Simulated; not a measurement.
`NC#C[SiH3]` → `C#CN` + `[SiH2]` at 700 K and 1 bar (silylene formation by 1,1-elimination).

Isolated molecules relaxed with PBE0-D4/def2-TZVP; ΔE leaves out vibrations. CBS: MP2 limit from def2 TZ/QZ plus the TZ coupled-cluster correction, frozen cores. This one scheme is used for every species. One conformer a species, not always the lowest.

```tsv
species	CCSD(T)/CBS energy (Eh)	H − E (kJ/mol)	S (J/(mol·K))
`NC#C[SiH3]`	-422.82576	227.8	433.2
`C#CN`	-132.52893	160.3	317.0
`[SiH2]`	-290.19011	56.3	240.4
```

H − E and S are ideal-gas, rigid-rotor, harmonic terms from PBE0-D4/def2-TZVP, for one conformer and one mirror image of each species. 1 Eh = 2625.50 kJ/mol, R = 8.31446 J/(mol·K).

Question: By hand: ΔE, ΔH, ΔS and ΔG.

Answer: ΔE = (-132.52893) + (-290.19011) − (-422.82576) = 0.10672 Eh = 280.2 kJ/mol. Δ(H − E) = 160.3 + 56.3 − 227.8 = -11.2, so ΔH = 269.0 kJ/mol. ΔS = 317.0 + 240.4 − 433.2 = 124.2 J/(mol·K). ΔG = 269.0 − 700 × (124.2)/1000 = 182.1 kJ/mol.

Question: By hand: the equilibrium constant, and the temperature at which ΔG would vanish if ΔH and ΔS stayed fixed.

Answer: log₁₀ K = −ΔG/(RT ln 10) = -13.6. ΔG = 0 at ΔH/ΔS = 2166 K.

The number of gas molecules changes by +1, which sets the sign of ΔS. A doubt of 5 kJ/mol in ΔE shifts log₁₀ K by 0.4 here. Other conformers and mirror images would add mixing entropy, several J/(mol·K) or more a flexible species. Modes under 60 cm⁻¹, often nearly free rotors, make the harmonic entropy too high. These are equilibria of isolated gas molecules and say nothing of rates. Largest T1 diagnostic: 0.014 (customary marks: 0.02 for closed shells, 0.045 for open ones).

Wall times of runs on species here (3 to 9 atoms): PBE0-D4/def2-TZVP relaxation (3 runs), 1.3 to 18 s each; PBE0-D4/def2-TZVP vibrational analysis (3 runs), 0.9 s to 2 min each. They ran on 2 threads of Arm Neoverse V1 (where recorded). Some hosts were shared with other jobs. The program was a development build.
